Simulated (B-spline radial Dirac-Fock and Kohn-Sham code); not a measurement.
# Photoabsorption cross section of Rf⁺ by shell

System: Rf⁺, [Rn] 5f14 6d1 7s2 (predicted ground configuration).

The computed values come from an atomic code on a B-spline grid: independent-particle photoionisation in a Dirac-Hartree-Slater potential with a Latter tail, all multipoles, thresholds from Dirac-Fock ΔSCF.

Computed thresholds (eV): K 156814.0, L1 30991.4, L2 29987.2, L3 22885.8, M1 8206.5, M2 7745.6, M3 6045.5, M4 5342.9, M5 5030.2, N1 2283.8, N2 2067.0, N3 1593.8, N4 1256.7, N5 1174.7, N6 729.7, N7 707.0, O1 560.9, O2 467.8, O3 343.5, O4 206.6, O5 188.1, O6 32.61, O7 29.72, P1 95.99, P2 64.46, P3 42.86, P4 13.24, P5 12.57, Q1 14.05.

| photon energy (eV) | total (b) | K (%) | L (%) | M (%) | N (%) | O (%) | P (%) | Q (%) |
| --- | --- | --- | --- | --- | --- | --- | --- | --- |
| 39.7 | 4.085e+06 | – | – | – | – | 67.7 | 29.0 | 3.3 |
| 67 | 1.802e+07 | – | – | – | – | 73.6 | 26.2 | 0.2 |
| 270 | 895600 | – | – | – | – | 82.7 | 16.9 | 0.4 |
| 312 | 630000 | – | – | – | – | 80.9 | 18.6 | 0.5 |
| 579 | 1.050e+06 | – | – | – | – | 95.5 | 4.4 | 0.1 |
| 661 | 961000 | – | – | – | – | 95.9 | 4.0 | 0.1 |
| 671 | 949600 | – | – | – | – | 95.9 | 4.0 | 0.1 |
| 673 | 947400 | – | – | – | – | 95.9 | 4.0 | 0.1 |
| 750 | 1.034e+06 | – | – | – | 16.8 | 80.0 | 3.2 | 0.1 |
| 1910 | 1.327e+06 | – | – | – | 84.0 | 15.3 | 0.7 | 0.0 |
| 2010 | 1.191e+06 | – | – | – | 83.8 | 15.5 | 0.7 | 0.0 |
| 2610 | 694300 | – | – | – | 83.4 | 15.8 | 0.8 | 0.0 |
| 2780 | 603600 | – | – | – | 83.2 | 16.0 | 0.8 | 0.0 |
| 3010 | 505200 | – | – | – | 82.9 | 16.2 | 0.8 | 0.0 |
| 5610 | 362100 | – | – | 67.4 | 26.4 | 5.8 | 0.4 | 0.0 |
| 5970 | 307700 | – | – | 67.0 | 26.7 | 5.9 | 0.4 | 0.0 |
| 8790 | 149400 | – | – | 73.6 | 21.1 | 4.9 | 0.4 | 0.0 |
| 26900 | 19660 | – | 55.3 | 32.7 | 9.2 | 2.4 | 0.3 | 0.0 |
| 30000 | 21160 | – | 68.7 | 22.9 | 6.5 | 1.7 | 0.2 | 0.0 |
| 39800 | 12010 | – | 73.5 | 19.4 | 5.5 | 1.4 | 0.2 | 0.0 |
| 47500 | 7665 | – | 73.8 | 19.1 | 5.4 | 1.4 | 0.2 | 0.0 |
| 82800 | 1818 | – | 74.4 | 18.7 | 5.3 | 1.4 | 0.2 | 0.0 |
| 113000 | 803.6 | – | 74.5 | 18.6 | 5.2 | 1.4 | 0.3 | 0.0 |

Run: 16 s of CPU time on 1 thread of Neoverse-N1 (shared host), peak memory 0.50 GiB.
